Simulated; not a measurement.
Correlation energies from several functionals, in hartree. Species: Mg2+ [Ne]; Bi4+ [Xe] 4f14 5d10 6s1; Cn [Rn] 5f14 6d10 7s2; Cs [Xe] 6s1. All-electron calculation, non-relativistic Kohn-Sham, exchange-only LDA, spin-polarised, spherical densities, point nucleus. Program: a radial shooting solver on a logarithmic mesh with Libxc functionals. Every spin shell is full or empty, so the densities are truly spherical. Functionals are evaluated on that one density, not self-consistently.

| functional | Mg2+ | Bi4+ | Cn | Cs |
|---|---|---|---|---|
| PW92 | -0.81651 | -8.4669 | -12.201 | -5.2552 |
| VWN5 | -0.82069 | -8.5014 | -12.248 | -5.2776 |
| Wigner | -0.52787 | -4.2915 | -6.0860 | -2.9006 |
| LYP | -0.41129 | -4.3754 | -6.2563 | -2.7793 |
| OP (B88) | -0.41169 | -4.3036 | -6.1727 | -2.6979 |
| revTPSS | -0.38584 | -5.0116 | -7.4633 | -2.9882 |
| B95 | -0.43373 | -6.2113 | -9.2830 | -3.6103 |
| Tao-Mo | -0.33668 | -4.8704 | -7.2878 | -2.8537 |

Timing: 4 timed runs behind this needed 0.08 to 0.29 s of wall time each, on one thread (processor not recorded).
